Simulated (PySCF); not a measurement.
Method: B3LYP-D3(BJ)/def2-TZVP in PySCF.

```python
import json, numpy as np
from pyscf import gto, dft
from fastk import lowrank_exchange
atoms = """
Si    -1.302030     0.397478    -0.145909
C      0.162758    -0.217422     0.873198
C      1.415217    -0.488172     0.453804
Si     2.077398    -0.341693    -1.304518
H     -2.435245     0.530499     0.803203
H     -1.043917     1.724240    -0.746504
H     -1.692445    -0.565293    -1.198547
H     -0.057201    -0.364751     1.933518
H      2.118288    -0.836009     1.212503
H      0.757173     0.161124    -1.880747
"""
def scf(charge, spin, dm0=None):
    mol = gto.M(atom=atoms, basis='def2-tzvp', ecp={}, charge=charge, spin=spin, verbose=4, max_memory=1680)
    mf = dft.KS(mol, xc='b3lyp').density_fit(auxbasis="def2-universal-jkfit")
    mf.disp = 'd3bj'
    mf.grids.level = 3
    mf.conv_tol = 1e-8
    mf.max_cycle = 60
    mf.kernel(dm0)
    if not mf.converged:
        mf = mf.newton().run(mf.mo_coeff, mf.mo_occ).undo_soscf()
    return mf
mf = scf(0, 0)
lowrank_exchange(mf)  # same exchange matrices as the stock routine, built faster for response steps
e, occ = np.ravel(mf.mo_energy), np.ravel(mf.mo_occ)
ev = 27.211386245988
occupied, empty = np.sort(e[occ > 0]) * ev, np.sort(e[occ == 0]) * ev
print("highest occupied levels (eV):", np.round(occupied[-6:], 3))
print("lowest empty levels (eV):", np.round(empty[:6], 3))
res = dict(converged=bool(mf.converged), energy=mf.e_tot, dispersion=float(mf.get_dispersion()) if mf.do_disp() else 0.0, nlc=bool(mf.do_nlc()), nao=mf.mol.nao, cycles=mf.cycles,
           occupied=occupied[-8:].tolist(), empty=empty[:8].tolist(), dipole=mf.dip_moment().tolist(), s2=float(mf.spin_square()[0]),
           mulliken=mf.mulliken_pop(verbose=3)[1].tolist(), meta_lowdin=mf.mulliken_meta(verbose=3)[1].tolist())
mf.grids = dft.gen_grid.Grids(mf.mol).set(level=1).build()  # coarser grid for the response steps
res["stable_to_uks"] = bool(mf.stability(internal=False, external=True, return_status=True)[3])
json.dump(res, open("result.json", "w"))
```

Output (fastk is a local helper that only speeds up exchange builds; the second block of atomic charges is the meta-Löwdin one):

```
nuclear repulsion = 177.659780047576
number of shells = 72
number of NR pGTOs = 266
number of NR cGTOs = 172
basis = def2-tzvp
ecp = {}

******** <class 'pyscf.df.df_jk.DFRKS'> ********
method = DFRKS
initial guess = minao
damping factor = 0
level_shift factor = 0
DIIS = <class 'pyscf.scf.diis.CDIIS'>
diis_start_cycle = 1
diis_space = 8
diis_damp = 0
SCF conv_tol = 1e-08
SCF conv_tol_grad = None
SCF max_cycles = 60
direct_scf = False
XC library pyscf.dft.libxc version 7.1.2
    S. Lehtola, C. Steigemann, M. J. T. Oliveira, and M. A. L. Marques,  SoftwareX 7, 1–5 (2018)
XC functionals = b3lyp
    P. J. Stephens, F. J. Devlin, C. F. Chabalowski, and M. J. Frisch,  J. Phys. Chem. 98, 11623 (1994)
radial grids:
    Treutler-Ahlrichs [JCP 102, 346 (1995); DOI:10.1063/1.469408] (M4) radial grids

becke partition: Becke, JCP 88, 2547 (1988); DOI:10.1063/1.454033
grids dens level: 3
symmetrized grids: False
small_rho_cutoff = 0
Initial guess from minao.
tot grids = 125448
******** <class 'pyscf.df.df.DF'> ********
auxbasis = def2-universal-jkfit
Calc dispersion correction with DFTD3.
Parameters: xc=b3lyp, version=d3bj, atm=False
init E= -658.815935694723
  HOMO = -0.231950026886096  LUMO = -0.156955683869832  gap/eV = 2.04070
cycle= 1 E= -658.782838676293  delta_E= 0.0331  |g|= 0.372  |ddm|= 2.35
  HOMO = -0.220740262398337  LUMO = -0.107651115038042  gap/eV = 3.07731
cycle= 2 E= -658.741142977538  delta_E= 0.0417  |g|= 0.515  |ddm|= 0.602
  HOMO = -0.227173880252007  LUMO = -0.120399950761669  gap/eV = 2.90547
cycle= 3 E= -658.816535789503  delta_E= -0.0754  |g|= 0.0606  |ddm|= 0.422
  HOMO = -0.232785078000234  LUMO = -0.119097060345354  gap/eV = 3.09361
cycle= 4 E= -658.817475611582  delta_E= -0.00094  |g|= 0.0335  |ddm|= 0.0762
  HOMO = -0.231821183682509  LUMO = -0.119006370976702  gap/eV = 3.06985
cycle= 5 E= -658.817743791238  delta_E= -0.000268  |g|= 0.0128  |ddm|= 0.0265
  HOMO = -0.232140902682385  LUMO = -0.119149683779376  gap/eV = 3.07465
cycle= 6 E= -658.817787764166  delta_E= -4.4e-05  |g|= 0.00148  |ddm|= 0.0106
  HOMO = -0.232008470642562  LUMO = -0.119074358981329  gap/eV = 3.07309
cycle= 7 E= -658.817788574361  delta_E= -8.1e-07  |g|= 0.000319  |ddm|= 0.00214
  HOMO = -0.232001068948474  LUMO = -0.119064965396319  gap/eV = 3.07315
cycle= 8 E= -658.817788606349  delta_E= -3.2e-08  |g|= 8.33e-05  |ddm|= 0.000387
  HOMO = -0.232007283146512  LUMO = -0.119068360057501  gap/eV = 3.07322
cycle= 9 E= -658.81778860818  delta_E= -1.83e-09  |g|= 1.73e-05  |ddm|= 0.000101
  HOMO = -0.232008434383705  LUMO = -0.119067306541517  gap/eV = 3.07328
Extra cycle  E= -658.817788608085  delta_E= 9.42e-11  |g|= 2.55e-05  |ddm|= 3.56e-05
converged SCF energy = -658.817788608085
highest occupied levels (eV): [-10.059  -9.872  -9.356  -8.203  -8.171  -6.313]
lowest empty levels (eV): [-3.24  -0.592  0.36   0.697  1.397  1.462]
Calc dispersion correction with DFTD3.
Parameters: xc=b3lyp, version=d3bj, atm=False
Dipole moment(X, Y, Z, Debye): -0.26569, -0.14536,  1.17069
 ** Mulliken atomic charges  **
charge of    0Si =      0.25584
charge of    1C =     -0.18789
charge of    2C =     -0.22473
charge of    3Si =      0.14247
charge of    4H =     -0.06296
charge of    5H =     -0.04132
charge of    6H =     -0.04150
charge of    7H =      0.11862
charge of    8H =      0.11186
charge of    9H =     -0.07038
 ** Mulliken atomic charges  **
charge of    0Si =      0.50015
charge of    1C =     -0.27127
charge of    2C =     -0.32218
charge of    3Si =      0.28048
charge of    4H =     -0.10878
charge of    5H =     -0.09407
charge of    6H =     -0.09441
charge of    7H =      0.11911
charge of    8H =      0.11250
charge of    9H =     -0.12153
tot grids = 38016
rhf_real2complex: lowest eigs of H = [0.06179242 0.13370056 0.13982511]
<class 'pyscf.df.df_jk.DFRKS'> wavefunction is stable in the real -> complex stability analysis
rhf_external: lowest eigs of H = [0.01526246 0.07794629 0.1144948 ]
<class 'pyscf.df.df_jk.DFRKS'> wavefunction is stable in the RHF/RKS -> UHF/UKS stability analysis
```

Cost: around 50 core-seconds (rough).
